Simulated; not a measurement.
Ideal-gas functions of Cl₃GeH, SMILES `[Cl][GeH]([Cl])[Cl]` at 500 K and 1 bar, from a frequency run at PBE0-D4/def2-TZVP.

Molar mass 179.98 g/mol, point group C3v (symmetry number 3), electronic degeneracy 1, moments of inertia 238.743, 238.757, 422.116 u Å². Harmonic wavenumbers (cm⁻¹, unscaled): 142, 142, 180, 421, 452, 452, 704, 704, 2212.

Use S(trans) = R[1.5 ln M + 2.5 ln T − 1.1517]; rotational temperatures θ = 24.2544 K / I; S(rot) = R[ln(√π/σ · √(T³/θAθBθC)) + 1.5]; for each mode x = 1.438777 ν̃/T, S = R[x/(eˣ − 1) − ln(1 − e⁻ˣ)] and H = RT x/(eˣ − 1); 1 cm⁻¹ = 0.0119627 kJ/mol; R = 8.31446 J/(mol·K).

**Question.** By hand: the entropy, in J/(mol·K).

**Answer.** Translation 184.4. Rotation: θ = 0.1016, 0.1016, 0.0575 K, giving 116.5. Vibration, mode by mode: 15.81, 15.81, 13.88, 7.21, 6.69, 6.69, 3.73, 3.73, 0.11, in all 73.7. Electronic 0.0. Sum 374.6 J/(mol·K).

**Question.** By hand: H − E and G − E in kJ/mol, counted from the electronic energy.

**Answer.** Zero-point energy ½ × 5409 × 0.0119627 = 32.4; thermal vibration 18.7; translation, rotation and pV give 4 RT = 16.6. H − E = 67.7 kJ/mol, and G − E = 67.7 − 500 × 374.6/1000 = -119.6 kJ/mol.

Vibration gives 20 % of the entropy, 31.6 J/(mol·K) of it from the modes under 150 cm⁻¹: soft modes count most, and the harmonic formula is weakest for them.

Wall times of runs on this molecule (5 atoms): PBE0-D4/def2-TZVP relaxation, 28 s; PBE0-D4/def2-TZVP vibrational analysis, 2.7 min. They ran on 2 threads (processor not recorded). The program was a development build.
